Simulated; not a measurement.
Series W(O)2X2: r2SCAN-D4/def2-TZVPD single points on relaxed structures, gas phase. Core potentials for W, no spin–orbit coupling. A negative affinity means that the extra electron isn't bound at that geometry and level; within about 0.2 eV of zero the sign isn't settled. Names give formal oxidation states. The structures are stationary points that may keep the symmetry of their start. Remarks come from the PBE and PBE0 runs and from stability tests at other levels; not every state was tested. A HOMO above zero means that the electron is unbound at that level and held by the basis, or that self-interaction error raises the level; the energy of removing that electron tells which. HOMO above LUMO (over both spins in singlets and doublets, within one spin in higher multiplets; at PBE or PBE0), or a gap under 0.15 eV within one spin, warns that the state may not be the lowest or that an electron is smeared out.

**Question.** Estimate the order by gap (eV), lowest first.
A. WO2F2 (singlet)
B. WO2(OH)2 (WO4H2) (singlet)
C. WO2(CH3)2 (C2H6O2W) (singlet)
D. WO2Br2 (WBr2O2) (singlet)
E. WO2(NH2)2 (WN2O2H4) (singlet)

**Answer.** D (4.23), C (4.53), E (4.67), A (5.03), B (5.20).

In full:

```
            species  atoms    state           geometry  HOMO (eV)  LUMO (eV)  gap (eV)  vertical EA (eV)  point group (within 0.1 Å)                                                                                  remarks
    WO2Br2 (WBr2O2)      5  singlet  B3LYP-D4/def2-SVP      -8.39      -4.16      4.23              1.65                         C2v                                                             HOMO above zero (-1 doublet)
              WO2F2      5  singlet    PBE-D4/def2-SVP      -8.55      -3.52      5.03              0.43                         C2v                                                             HOMO above zero (-1 doublet)
   WO2(OH)2 (WO4H2)      7  singlet    PBE-D4/def2-SVP      -7.71      -2.51      5.20             -0.04                          C2                                                             HOMO above zero (-1 doublet)
WO2(NH2)2 (WN2O2H4)      9  singlet  B3LYP-D4/def2-SVP      -6.77      -2.10      4.67             -0.51                         C2v  HOMO above zero (-1 doublet), gap within one spin near zero at PBE or PBE0 (-1 doublet)
WO2(CH3)2 (C2H6O2W)     11  singlet   PBE0-D4/def2-SVP      -7.58      -3.05      4.53              0.47                         C2v                                                             HOMO above zero (-1 doublet)
```

The gap (eV) runs from 4.23 (WO2Br2) to 5.20 (WO2(OH)2). The vertical EA (eV) runs from -0.51 (WO2(NH2)2) to 1.65 (WO2Br2).

Wall-clock times, where recorded: PBE0-D4/def2-TZVP single point (5 runs, 5 to 11 atoms), 1.4 to 7 s each; PBE0-D4/def2-SVP relaxation (11 atoms), 6.5 s; r2SCAN-D4/def2-TZVPD single point (10 runs, 5 to 11 atoms), 2.4 to 34 s each; B3LYP-D4/def2-SVP relaxation (2 runs, 5 to 9 atoms), 14 to 15 s each; PBE-D4/def2-SVP relaxation (2 runs, 5 to 7 atoms), 4.3 to 34 s each. They ran on 4 threads of various Arm Neoverse and Intel Xeon processors. Launch command: `dft run in.yaml --threads 4 --pin off --events-out ev --progress --plain --max-ram 3916MiB`. This isn't a like-for-like benchmark. The hosts were shared with other jobs. The program was a development build.
